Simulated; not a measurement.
PBE exchange is replaced step by step with exact exchange (0 % is PBE, 25 % PBE0; no dispersion term), basis def2-SVP. System: C17H28O. Charge 0, multiplicity 3. Geometry: PBE-D4/def2-SVP, each spin state at its own.

The relaxed singlet has other bonds than the triplet, so its gap is one between isomers.

Geometry of the triplet:

Cartesian coordinates in Å:
```
C 2.6762 0.7324 -0.3289
C 2.9941 -1.6649 -1.0212
C 1.3967 -0.1732 -2.2648
O 0.2844 0.3272 -0.1618
C 0.4931 -2.0292 -0.7960
C -2.6341 3.0439 0.0827
C -3.2357 0.5589 -0.3597
C 1.7725 -1.1251 1.1358
C -0.6231 -1.8583 1.4662
C -1.6318 1.8559 2.1380
C 2.7493 -0.2304 -1.5296
C 1.5173 0.2915 0.5781
C -1.4453 2.8777 1.0703
C 1.8592 -2.0894 -0.0714
C 0.2900 -0.5775 -1.2790
C -0.6458 -2.5102 0.1247
C -2.8107 1.9107 -0.9374
C 0.6834 -1.5763 2.1286
H 3.6279 0.7274 0.2438
H 2.4999 1.7729 -0.6728
H 3.9701 -1.7208 -0.4920
H 3.0519 -2.3691 -1.8793
H 1.1986 0.8528 -2.6392
H 1.3908 -0.8553 -3.1414
H -2.4498 0.1313 0.2936
H 0.5254 -2.6815 -1.6963
H -2.4820 3.9954 -0.4728
H -3.5761 3.1767 0.6621
H -3.4394 -0.1754 -1.1676
H -4.1627 0.6516 0.2447
H 2.7518 -1.1070 1.6628
H -1.5547 -1.7846 2.0486
H -1.1684 0.8611 2.0621
H -2.3606 2.0270 2.9481
H 3.5690 0.0746 -2.2139
H 1.3675 1.0104 1.4111
H -0.5381 2.6386 0.4764
H -1.2763 3.8755 1.5402
H 2.0391 -3.1250 0.2942
H -0.7131 -0.4647 -1.7405
H -1.6295 -2.3589 -0.3706
H -0.5382 -3.6231 0.2308
H -1.8584 1.7874 -1.4999
H -3.5650 2.2384 -1.6871
H 0.5643 -0.8216 2.9365
H 1.0664 -2.4980 2.6439
```

In the triplet geometry the species has come apart into loosely held pieces.

HOMO and LUMO are taken over both spins.

```
exact exchange (%)  HOMO (eV)  LUMO (eV)  gap (eV)   ⟨S²⟩  singlet − triplet (kJ/mol)
                 5      -3.96      -1.64      2.31  2.008                      -326.5
                10      -4.23      -1.40      2.83  2.008                      -327.0
                15      -4.50      -1.16      3.35  2.009                      -327.4
                35      -5.61      -0.20      5.41  2.011                      -328.1
                50      -6.44       0.51      6.95  2.013                      -328.0
```

Time and hardware: 10 timed runs behind this (inputs of 46 atoms) took 3 to 19 s of wall time each (median 5.1 s), on one NVIDIA H100 GPU, with 2 threads of AMD EPYC 7R13. Launch command: `dft run in.yaml --threads 2 --pin off --events-out ev --progress --plain --max-ram 22528MiB --backend cuda --devices 0, --max-vram 18GiB`. The hosts and some GPUs were shared with other jobs. The program was a development build.
